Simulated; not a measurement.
Ne2+, 8 electrons, occupied as [He] 2s1 2p4 3d1 (not the ground configuration).

Method: non-relativistic Kohn-Sham, r2SCAN, spin-polarised, spherical densities, point nucleus; open shells are filled with parallel spins first; meta-GGA in the generalised Kohn-Sham scheme; computed with a radial shooting solver on a logarithmic mesh with Libxc functionals.

Energy parts (eV):
| part | energy |
|---|---|
| total | -3371.822 |
| kinetic | 3366.411 |
| electron-nucleus | -7707.367 |
| Hartree | 1260.508 |
| exchange-correlation | -291.374 |

Orbitals (lengths in bohr, moments of r in powers of bohr):
orbital	occ.	eigenvalue (eV)	<1/r>
1s up	1	-910.8861	9.608
1s down	1	-906.6264	9.621
2s up	1	-99.0598	1.846
2s down	0	-86.3370	1.770
2p up	3	-74.9756	1.733
2p down	1	-62.9148	1.674
3d up	1	-11.2337	0.3743

The highest occupied level is 3d up at -11.234 eV. The configuration is held as typed, so some empty levels lie below it. Virial ratio -V/T = 2.00161. The electron density at the nucleus is 609.9 e/bohr^3. Spin moment in Bohr magnetons: 4. Summed over all electrons, <r^2> = 15.82 bohr^2, which gives a Langevin (diamagnetic) susceptibility term of -12.5 x 10^-6 cm^3/mol. The density falls to 0.001 e/bohr^3 at r = 4.05 bohr.

The calculation behind this took 0.07 s (wall time) on one thread of Arm Neoverse V2. The host was shared with other jobs.
